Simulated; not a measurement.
Values are calculated unless marked as measured or tabulated.
Ba3+, 53 electrons, occupied as [Kr] 4d10 5s2 5p4 6p1 (not the ground configuration).

Code: a radial shooting solver on a logarithmic mesh with Libxc functionals. Model: non-relativistic Kohn-Sham, TPSS, spin-unpolarised, spherical densities, point nucleus; meta-GGA in the generalised Kohn-Sham scheme; relativity is left out, which matters for an element this heavy.

Energy parts (Ry):
| part | energy |
|---|---|
| total | -15766.0104 |
| kinetic | 15760.7968 |
| electron-nucleus | -37216.7141 |
| Hartree | 6070.6891 |
| exchange-correlation | -380.7822 |

Orbitals (lengths in bohr, moments of r in powers of bohr):
1s: occ. 2; eigenvalue (Ry) -2618.852; <r> 0.02712; <r^4> 2.444e-06
2s: occ. 2; eigenvalue (Ry) -404.7360; <r> 0.1164; <r^4> 0.0004275
2p: occ. 6; eigenvalue (Ry) -381.8392; <r> 0.09900; <r^4> 0.0002767
3s: occ. 2; eigenvalue (Ry) -87.38451; <r> 0.3060; <r^4> 0.01718
3p: occ. 6; eigenvalue (Ry) -77.58604; <r> 0.2962; <r^4> 0.01625
3d: occ. 10; eigenvalue (Ry) -59.42669; <r> 0.2671; <r^4> 0.01272
4s: occ. 2; eigenvalue (Ry) -18.99337; <r> 0.7031; <r^4> 0.4510
4p: occ. 6; eigenvalue (Ry) -15.40901; <r> 0.7274; <r^4> 0.5400
4d: occ. 10; eigenvalue (Ry) -9.19061; <r> 0.7933; <r^4> 0.8674
5s: occ. 2; eigenvalue (Ry) -4.41773; <r> 1.643; <r^4> 12.96
5p: occ. 4; eigenvalue (Ry) -3.42134; <r> 1.809; <r^4> 19.56
6p: occ. 1; eigenvalue (Ry) -1.27714; <r> 4.049; <r^4> 449.9

The highest occupied level is 6p at -17.376 eV. The density falls to 0.001 e/bohr^3 at r = 4.70 bohr.

Time and hardware: the run behind this took 0.14 s of wall time on one thread of Arm Neoverse N1. The host was shared, so the time is rough.
